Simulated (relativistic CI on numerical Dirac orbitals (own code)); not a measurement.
Radial Dirac CI calculation of Cm³⁺.

Command:

```sh
python run_levels.py task.json out
```

Input:

```
atom Cm  Z=96  charge=3  electrons=93
nucleus A=247  rms_radius_fm=5.8153
hamiltonian dirac-coulomb  breit=on  qed=on  c_scale=1.25
orbitals kli  potential=per-configuration
slater_scale 1
correlation none
mixing on
grid step=0.0125 r_max=64.9
scf mixing=0.4 start=green max_iterations=150 tolerance=2e-08 node_fill=0.05
configurations
  [Rn] 5f7
end
```

Output:

```
SCF 1: [Rn] 5f7
 iter      energy (Ha)   residual   last orbital (Ha)
    1    -30015.083553   3.10e+00     -3.40045
    2    -30059.773169   9.29e-01     -2.24562
    3    -30063.229306   3.00e-01     -1.97965
    4    -30063.545551   1.54e-01     -2.01024
    5    -30063.590464   1.98e-02     -1.97971
    6    -30063.592424   5.75e-03     -1.97727
    7    -30063.591081   2.02e-03     -1.97612
    8    -30063.591490   4.37e-05     -1.97776
    9    -30063.591519   1.48e-04     -1.97781
   10    -30063.591486   3.25e-06     -1.97777
   11    -30063.591486   3.13e-08     -1.97777
   12    -30063.591486   2.11e-08     -1.97777
   13    -30063.591486   1.19e-09     -1.97777
orbital energies (Ha): 5p3/2 -9.4550  5d3/2 -5.7804  5d5/2 -5.5298  6s -2.8910  6p1/2 -2.2147  6p3/2 -1.9778  5f5/2 -1.4966  5f7/2 -1.4613
configuration averages (Ha): Dirac-Coulomb, Breit, QED
  5f7                         -30063.591486   26.316677   21.733677
levels: no., configuration, term, J, E (cm-1), weight
   1 5f7                    8S*  7/2              0.0  0.94
   2 5f7                    6P*  7/2          27965.1  0.56
   3 5f7                    6P*  5/2          29068.8  0.70
   4 5f7                    6P*  3/2          30111.9  0.81
   5 5f7                    6I*  7/2          30865.8  0.83
   6 5f7                    6I*  9/2          31675.9  0.88
   7 5f7                    6I*  17/2         32241.6  0.91
   8 5f7                    6I*  11/2         32332.3  0.92
   9 5f7                    6I*  13/2         32731.1  0.93
  10 5f7                    6I*  15/2         32794.7  0.94
  11 5f7                    6D*  9/2          35547.6  0.83
  12 5f7                    6D*  1/2          37226.4  0.97
  13 5f7                    6D*  7/2          37338.4  0.64
  14 5f7                    6D*  3/2          37750.4  0.79
lowest total energy -30015.912852 Ha
end: converged
```

Against the reference input this run has: speed of light × 1.25. The reference run ends at -31248.316911 Ha with Breit and QED terms. With a changed speed of light or nuclear radius the levels are not those of the real ion, and the QED model is not rescaled.

With so few configurations and no correlation, terms lie too far apart (by 10 to 50 % or more near neutrality), their order can be wrong, and levels of other configurations are missing.

Run time about 0.25 s of CPU on one thread of Intel Xeon Platinum 8488C (shared host).
